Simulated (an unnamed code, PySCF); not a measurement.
Gas-phase reaction R1 → P1, each structure at its B3LYP-D3(BJ)/def2-TZVP stationary point, reached from a drawn start; harmonic modes at that level show minima.
R1, Ge2H9NO (SMILES N.[GeH3][O][GeH3]) (charge 0, multiplicity 1):
```
atom    x (Å)    y (Å)    z (Å)
----  -------  -------  -------
O      0.4016   0.2881   0.1479
Ge    -1.1940   0.0681   0.9486
H     -1.3523  -1.4133   1.3077
H     -2.2834   0.5754  -0.0024
H     -1.1612   0.9308   2.2349
Ge     1.7488   1.2994   0.7361
H      1.2847   2.7665   0.8313
H      2.8646   1.1345  -0.3065
H      2.1998   0.7967   2.1221
N     -0.8328  -1.5907  -1.8271
H     -0.0411  -1.0261  -1.5334
H     -0.5195  -2.5505  -1.9104
H     -1.1154  -1.2790  -2.7487
```
P1, Ge2H9NO (SMILES [NH2][GeH3].[OH][GeH3]) (charge 0, multiplicity 1):
```xyz
13

Ge    -0.40721    -1.62904    -0.89802
H     -0.70584    -2.79692    -1.85639
H     -1.06689    -0.34474    -1.46512
H     -1.01957    -1.90580     0.48650
N      1.42900    -1.53915    -0.70499
H      1.69726    -0.70286    -0.19885
H      1.92916    -1.57193    -1.58382
Ge    -0.52245     2.09730     0.83424
H     -0.11549     2.57612    -0.56122
H     -0.33765     3.19878     1.89567
H     -1.96336     1.55806     0.86577
O      0.62850     0.75364     1.17587
H      0.45465     0.30662     2.01027
```

P less R. No zero-point or thermal terms; no spin–orbit coupling. One arrangement of each flexible species, with no search for the lowest. No counterpoise correction.

Cores are frozen in the correlated methods. In cc and def2 sets filled d and f shells under p-block atoms count as core.

The values were computed with the unnamed code with Gaussian orbitals; PySCF for the D3/D4 terms. Each number belongs to the level named beside it.

Task: Estimate the reaction energy that revPBE-D4/def2-TZVPPD returns for this input.

Result: 6.8 kcal/mol

Task: Give the reaction energy at the level B3LYP-D4/def2-TZVPPD.

Result: 8.0 kcal/mol

Task: What reaction energy does CCSD(T)/aug-cc-pVDZ give?

Result: 8.3 kcal/mol
